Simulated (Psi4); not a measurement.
C6H7, charge +1, singlet, geometry from GFN2-xTB (a state made from the parent by changing its charge). Base run: B3LYP/3-21G in Psi4.

Geometry (Å):
```xyz
13

C     -0.7899    -1.1416     0.0611
C      0.5605    -1.2937     0.2256
C      1.4004    -0.1755     0.1729
C      0.8954     1.1112    -0.0459
C     -0.4502     1.2970    -0.2142
C     -1.3762     0.1725    -0.1699
H     -1.4506    -1.9963     0.0994
H      0.9863    -2.2712     0.3963
H      2.4655    -0.3090     0.3044
H      1.5742     1.9503    -0.0802
H     -0.8543     2.2852    -0.3840
H     -2.1695     0.3669     0.5736
H     -1.9911     0.1546    -1.0872
```
Charge +1, spin multiplicity 1.
All else is at Psi4's defaults (density fitting, Cartesian functions).

Variants of this job, named by their change:

```
change                       E (Eh)  core-seconds (rough)
-----------------------  ----------  --------------------
base                     -231.27862                    10
functional = wb97m-v              ?                   200
functional = m06-2x               ?                    20
functional = pbe0        -230.99102                    10
functional = pw6b95               ?                    20
functional = svwn        -229.93427                     8
functional = scan        -231.15612                    20
functional = x3lyp       -231.15993                    10
functional = b3lyp5      -231.12425                    10
functional = tpssh                ?                    30
functional = wb97x-v     -231.19832                   200
functional = b97m-v      -231.29215                   200
functional = dsd-pbep86  -230.61356                    10
```

What belongs in the gaps?


- functional = wb97m-v, E (Eh): -231.17672
- functional = m06-2x, E (Eh): -231.15543
- functional = pw6b95, E (Eh): -231.57319
- functional = tpssh, E (Eh): -231.29420

Total energies compare only within one method and basis.
